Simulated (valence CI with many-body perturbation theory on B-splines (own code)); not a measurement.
Forbidden lines of Fm LXVIII

Level of theory: configuration interaction combined with many-body perturbation theory (CI+MBPT): five valence electrons over a frozen Dirac-Fock core [Ar] 3d10, radial functions for each j: 9 s, 9 p, 8 d, 6 f, 3 g, 1 h, with the one-electron correlation potential Σ1 (screened to all orders), the two-electron term Σ2, the three-electron term Σ3, Breit, model QED; selected single and double excitations, second order for the rest (own B-spline code, finite nucleus).

No measured spectrum was set against this ion. As an estimate, large intervals hold to a few tenths of a per cent, small ones and those within an open d or f shell to about a per cent. Among the levels kept, up to 540 cm⁻¹ of a level comes from second order outside the variational space, and about a tenth of that is noise between levels of different J, which matters for small intervals.

Lines 1 to 15 of 15 in falling wavelength, among levels below 83.102 Ry, chosen from the decays that carry over 1 % of a level's rate. Wavelengths and rates use the calculated energies. Electric multipoles are in the length gauge, E1 and E2 with the static RPA response of the core. Weak lines are less certain than strong ones. Lines between different terms over intervals too small for the method are left out, as are lines whose strength nearly cancels.

Levels are named by their leading jj configuration (3d3/2^4 stands for four electrons in 3d with j = 3/2), which in mixed levels can hold well under half, so a name can repeat and another be missing. Letters in brackets count levels of one name in rising energy.

| λ vac (Å) | Upper | Lower | Type | A (s⁻¹) | Branch % |
| --- | --- | --- | --- | --- | --- |
| 127.6 | (4s^2 4p1/2 4p3/2 4d5/2) J=9/2 | (4s^2 4p1/2 4p3/2 4d3/2) J=7/2 | M1 | 5.29e+06 | 3.3 |
| 26.49 | (4s^2 4p1/2 4p3/2 4d5/2) J=7/2 [a] | (4s^2 4p1/2^2 4d5/2) J=5/2 | M1 | 5.69e+08 | 17.0 |
| 25.98 | (4s^2 4p1/2 4p3/2 4d5/2) J=9/2 | (4s^2 4p1/2^2 4d5/2) J=5/2 | E2 | 7.94e+07 | 49.8 |
| 25.75 | (4s^2 4p1/2 4p3/2 4d3/2) J=1/2 [a] | (4s^2 4p1/2^2 4d3/2) J=3/2 | M1 | 6.23e+08 | 1.6 |
| 25.73 | (4s^2 4p1/2 4p3/2^2) J=3/2 | (4s^2 4p1/2^2 4p3/2) J=3/2 | M1 | 9.83e+08 | 95.5 |
| 25.73 | (4s^2 4p1/2 4p3/2^2) J=3/2 | (4s^2 4p1/2^2 4p3/2) J=3/2 | E2 | 4.40e+07 | 4.3 |
| 25.66 | (4s^2 4p3/2^3) J=3/2 | (4s^2 4p1/2 4p3/2^2) J=1/2 | M1 | 2.45e+08 | 3.9 |
| 25.32 | (4s^2 4p1/2 4p3/2^2) J=5/2 | (4s^2 4p1/2^2 4p3/2) J=3/2 | M1 | 1.66e+08 | 46.9 |
| 25.32 | (4s^2 4p1/2 4p3/2^2) J=5/2 | (4s^2 4p1/2^2 4p3/2) J=3/2 | E2 | 1.58e+08 | 44.8 |
| 25.10 | (4s^2 4p3/2^3) J=3/2 | (4s^2 4p1/2 4p3/2^2) J=5/2 | M1 | 2.60e+08 | 4.1 |
| 25.10 | (4s^2 4p3/2^3) J=3/2 | (4s^2 4p1/2 4p3/2^2) J=5/2 | E2 | 2.53e+08 | 4.0 |
| 24.78 | (4s^2 4p1/2 4p3/2^2) J=1/2 | (4s^2 4p1/2^2 4p3/2) J=3/2 | M1 | 5.28e+08 | 80.8 |
| 24.78 | (4s^2 4p1/2 4p3/2^2) J=1/2 | (4s^2 4p1/2^2 4p3/2) J=3/2 | E2 | 1.26e+08 | 19.2 |
| 24.71 | (4s^2 4p3/2^3) J=3/2 | (4s^2 4p1/2 4p3/2^2) J=3/2 | M1 | 1.05e+09 | 16.7 |
| 13.58 | (4s 4p1/2^2 4p3/2 4d3/2) J=7/2 | (4s^2 4p1/2^2 4p3/2) J=3/2 | E2 | 1.86e+09 | 1.3 |

Timing: the calculation behind this took 3.4 min of wall time on one thread of Arm Neoverse V2. The host was shared with other jobs, which can slow a run.
